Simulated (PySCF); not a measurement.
A run for PySCF: R-BP86/LANL2DZ on FGaH4O (SMILES O.[F][GaH2]), a point of a bond scan (R = 3.631 Å).

```python
from pyscf import gto, scf, dft, mp
from pyscf.data.elements import chemcore

mol = gto.M(
    atom='''
    Ga    0.35456496   -0.41925866   -0.04569609
    H     0.62777610   -1.19264869    1.27827245
    H     1.26663665   -0.18702205   -1.29555498
    F    -3.18266060   -0.14716688   -0.81972367
    O     0.03842161    1.62799176    0.61154418
    H    -0.90847460    1.59971507    0.38587673
    H     0.44160570    2.30195500    0.05002015
    ''',
    basis='lanl2dz',
    ecp={'Ga': 'lanl2dz'},
    charge=0, spin=0, verbose=3, max_memory=1800)
mf = dft.RKS(mol, xc='b88,p86')
mf.conv_tol = 1e-8
mf.max_cycle = 100
mf.kernel()
if not mf.converged:
    mf = mf.newton().run(mf.mo_coeff, mf.mo_occ)
```

Program output:

```
converged SCF energy = -179.454799128279
```

The run converged.

Cost: around 8 core-seconds (rough).
